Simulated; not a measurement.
Values are calculated unless marked as measured or tabulated.
Species: No XCVIII. Configuration: [He] 2s2 2p1.

Level of theory: scalar-relativistic Kohn-Sham, LB94 model potential, spin-polarised, spherical densities, finite nucleus; open shells are filled with parallel spins first (spin-orbit coupling, left out, can overturn this in heavy ions); Fermi nuclear charge, rms radius 5.9 fm (estimated from 0.836 A^(1/3) + 0.57 fm) (a radial shooting solver on a logarithmic mesh with Libxc functionals).

Energy parts (eV):
part                   energy
kinetic             650893.79
electron-nucleus  -1115939.63
Hartree              11473.15
(The LB94 potential has no energy functional, so no total or exchange-correlation energy is given.)

Orbitals (lengths in bohr, moments of r in powers of bohr; <r^-3> diverges for s and p1/2):
\begin{tabular}{lrrrrr}
orbital & occ. & eigenvalue (eV) & <r^4> & <r^-3> & <1/r> \\ \hline
1s up & 1 & -164452.3 & 1.083e-07 & - & 150.3 \\
1s down & 1 & -164463.8 & 1.082e-07 & - & 150.3 \\
2s up & 1 & -41748.59 & 0.00001251 & - & 36.59 \\
2s down & 1 & -41691.86 & 0.00001253 & - & 36.58 \\
2p up & 1 & -35858.42 & 0.00001209 & 81770 & 28.63 \\
2p down & 0 & -35805.79 & 0.00001211 & 81850 & 28.64 \\
\end{tabular}

The highest occupied level is 2p up at -35858 eV. For comparison, the ionisation energy in NIST's Atomic Spectra Database is 41200 eV (theoretical). In exact Kohn-Sham theory the highest level is minus the ionisation energy, but local and semilocal functionals leave it too shallow, through self-interaction and a potential that decays too fast; potentials with the right tail come closer. The electron density at the nucleus is 1.585e+07 e/bohr^3 (large components only).

The run behind this took 0.08 s of wall time on one thread (processor not recorded).
